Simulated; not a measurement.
Reactions of `NC1[SiH2]S1`.

Computed with an electronic-structure code on PBE0-D4/def2-TZVP structures; ΔE is electronic, products minus reactants. CCSD(T)/CBS is the MP2 limit (def2-TZVPP, def2-QZVPP) plus CCSD(T) − MP2 in def2-TZVPP, frozen cores. This one scheme is used for every species, atoms too. Open shells (•) are unrestricted, without spin–orbit coupling. Spin–orbit coupling would lower the free atoms: a little for C, S, Si. One conformer a species, not always the lowest.

Question: Order these by ΔE at CCSD(T)/CBS, lowest first. (An estimate is asked.)
A. `NC1[SiH2]S1` → C• + 5 H• + N• + S• + Si•
B. `NC1[SiH2]S1` → `SC1N[SiH2]1`
C. `NC1[SiH2]S1` + H₂S → `SC1[SiH2]S1` + NH₃
D. `NC1[SiH2]S1` + H–F → `FC1[SiH2]S1` + NH₃

Answer: C (-0.21 eV), D (+0.38 eV), B (+0.85 eV), A (+31.47 eV).

Largest T1 diagnostic: 0.014, for `FC1[SiH2]S1`.

Wall-clock times of runs on species here: PBE0-D4/def2-TZVP vibrational analysis (7 runs), 1.2 s to 2.7 min each. They ran on 2 threads of various AMD EPYC, Arm Neoverse and Intel Xeon processors (where recorded). Some shared hosts; development build.
